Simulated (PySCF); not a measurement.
**Vertical ionisation from total energies**

System: hexanethiol (C$_{6}$H$_{14}$S), singlet, geometry from GFN2-xTB. Level: MP2/def2-SV(P) run with PySCF. Sums are taken with unrounded values, so a last digit can differ.

Total energies at one geometry, open shells unrestricted:

```csv
state,E (Eh)
"charge +0, multiplicity 1",-633.47870
"charge +1, multiplicity 2",-633.15570
"charge +0, multiplicity 3",-633.26914
```

Question: Work out the vertical ionisation energy, the singlet-triplet gap.

Answer: IP = E(+1) - E(0) = 0.32300 Eh × 27.2114 eV/Eh = 8.79 eV. The triplet lies 0.20956 Eh = 5.70 eV above the singlet. All are values of this method in this basis, for the states on which the SCF converged; none is measured.
